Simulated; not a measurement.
The gradient vanishes at this geometry of C3H9Ge (point group Cs).

```xyz
13

C     -0.4374     1.5074    -0.0425
C     -0.1343     0.0443    -0.0648
C     -1.2882    -0.8910     0.0997
Ge     1.6930    -0.6061    -0.0857
H     -1.2354     1.7567    -0.7545
H     -0.8056     1.8241     0.9453
H      0.4278     2.1284    -0.2801
H     -1.7351    -0.8017     1.1016
H     -2.0924    -0.6554    -0.6099
H     -1.0152    -1.9381    -0.0410
H      2.2823    -0.7459     1.3409
H      1.7482    -1.9992    -0.7458
H      2.5923     0.3770    -0.8630
```
Charge 0, spin multiplicity 2.

Is this stationary point a minimum or a saddle point for B3LYP (VWN5)/def2-TZVP, unrestricted as run? Give the evidence from the Hessian.

Minimum. Harmonic wavenumbers (cm⁻¹): 49, 92, 117, 226, 252, 295 (the lowest ones). At this point <S²> = 0.75.
